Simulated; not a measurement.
Reactions of CH$_{8}$O$_{2}$Si$_{2}$, SMILES `CO[SiH2][SiH2]O`.

Gas-phase electronic energies from the program, PBE0-D4/def2-TZVP geometries. CCSD(T)/CBS adds triple-zeta CCSD(T) − MP2 to the extrapolated MP2 energy (def2 sets, frozen cores). This one scheme is used for every species. DFT in def2-TZVPP. def2 core potentials past Kr. For Ga, Ge, In outer-core shells are correlated without core-valence functions, which leaves a few kJ/mol of doubt a bond. Scalar relativity is left out up to krypton. Each species was taken in one conformer, which may not be the lowest.

| reaction | ωB97X-V (eV) | MP2/CBS(def2) (eV) |
| --- | --- | --- |
| `CO[SiH2][SiH2]O` → `OC[SiH2][SiH2]O` | 1.07 | 1.10 |
| `CO[SiH2][SiH2]O` + `ClC[SiH2][GeH3]` → `CO[SiH2][GeH3]` + `O[SiH2][SiH2]CCl` | 0.05 | 0.05 |
| `CO[SiH2][SiH2]O` + `CSBO[SiH3]` → `O[SiH2]BO[SiH3]` + `CO[SiH2]SC` | 0.32 | 0.30 |
| `CO[SiH2][SiH2]O` + H₂O → `O[SiH2][SiH2]O` + CH₃OH | 0.04 | 0.09 |
| `CO[SiH2][SiH2]O` + `[OH][Ga]([SH])[SiH2]F` → `O[SiH2][SiH2][SiH2]F` + `C[O][Ga]([OH])[SH]` | 0.37 | 0.39 |
| `CO[SiH2][SiH2]O` + `OCC[SiH2]Cl` → `O[SiH2][SiH2][SiH2]Cl` + `COCCO` | 1.38 | 1.58 |
| `CO[SiH2][SiH2]O` → `O[SiH3]` + `CO[SiH]` | 1.85 | 1.84 |
| `CO[SiH2][SiH2]O` + NH₃ → `CO[SiH2][SiH2]N` + H₂O | 0.46 | 0.43 |
| `CO[SiH2][SiH2]O` + `[F][GeH3]` → `CO[SiH3]` + `O[SiH2][GeH2][F]` | -0.18 | -0.22 |
| `CO[SiH2][SiH2]O` + `[CH3][In]([SH])[SH]` → `CO[SiH2]S` + `[CH3][In]([SH])[SiH2]O` | 0.02 | -0.04 |

(1) Give the CCSD(T)/CBS values in the same order. (Estimate.)

Largest T1 diagnostic: 0.015, for `CO[SiH]`.

## Answers

(1) Computed: 1.07, 0.04, 0.31, 0.07, 0.38, 1.45, 1.73, 0.43, -0.20, 0.00 eV.

Wall-clock times of runs on species here (3 to 14 atoms): PBE0-D4/def2-TZVPP single point (27 runs), 0.2 to 12 s each on 2 to 4 threads, plus one NVIDIA H100 GPU for 2 of the runs; PBE0-D4/def2-TZVP vibrational analysis (18 runs), 0.8 s to 3.7 min each on 2 to 4 threads, plus one NVIDIA H100 GPU for 2 of the runs. They ran on various AMD EPYC, Arm Neoverse and Intel Xeon processors (where recorded). Some hosts and some GPUs were shared with other jobs. The program was a development build.
